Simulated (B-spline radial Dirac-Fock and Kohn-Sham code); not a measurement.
# Electron momentum distribution of Cf³⁺: Compton profiles

System: californium as Cf³⁺, [Rn] 5f7 7s2 (an excited configuration).

The computed values come from a radial B-spline solver: the impulse approximation on Dirac-Fock orbitals of the configuration average with a finite nucleus. pz is in atomic units of momentum; subshell profiles are per electron, for a selection of subshells; open shells are spread over both j values by their weights.

```
 pz   J total   J 2s1/2   J 4d3/2   J 6p1/2   J 7s1/2
  0     11.15    0.0242    0.0531     0.315      1.08
0.1     11.02    0.0242    0.0531     0.315      1.02
0.2     10.67    0.0242    0.0531     0.315     0.863
0.3     10.18    0.0242    0.0531     0.314     0.652
0.4     9.667    0.0242    0.0531     0.311     0.444
0.5     9.209    0.0242    0.0531     0.307     0.279
0.6     8.831    0.0242    0.0531     0.299     0.172
0.8     8.257    0.0242    0.0531     0.274    0.0946
  1     7.749    0.0241    0.0531     0.237    0.0898
1.2     7.218    0.0241    0.0531     0.192    0.0803
1.4     6.703    0.0241    0.0531     0.145    0.0578
1.6     6.254    0.0240    0.0531     0.104    0.0352
1.8     5.888    0.0240    0.0531    0.0716    0.0197
  2     5.586    0.0240    0.0531    0.0482    0.0118
2.5     4.962    0.0238    0.0530    0.0224   0.00814
  3     4.354    0.0237    0.0527    0.0191   0.00739
  4     3.236    0.0233    0.0512    0.0155   0.00273
  5     2.517    0.0227    0.0480   0.00721   0.00101
  7     1.836    0.0214    0.0361   0.00207  0.000764
 10     1.185    0.0189    0.0158   0.00136  0.000150
 15    0.5948    0.0141   0.00290  0.000223  8.87e-05
 20    0.3430   0.00946   0.00219  0.000187  2.14e-05
 30    0.1404   0.00337   0.00123  3.05e-05  1.01e-05
 40   0.06853   0.00112  0.000401  1.23e-05  4.13e-06
 60   0.02283  0.000566  4.02e-05  8.48e-06    < 1e-6
100  0.005622  0.000376  1.13e-06  1.48e-06    < 1e-6
```

J(0) = 11.15. The 7s1/2 subshell gives the largest part, 19 %.

Mean momentum ⟨p⟩ by subshell (a.u.): 1s1/2 127, 2s1/2 44.8, 2p1/2 57.8, 2p3/2 44.5, 3s1/2 21.9, 3p1/2 26.1, 3p3/2 22.1, 3d3/2 26.5, 3d5/2 25.4, 4s1/2 11.8, 4p1/2 13.3, 4p3/2 11.7, 4d3/2 13.2, 4d5/2 12.7, 4f5/2 14.0, 4f7/2 13.8, 5s1/2 6.07, 5p1/2 6.54, 5p3/2 5.77, 5d3/2 5.94, 5d5/2 5.72, 5f5/2 4.92, 5f7/2 4.81, 6s1/2 2.71, 6p1/2 2.78, 6p3/2 2.35, 7s1/2 1.08.
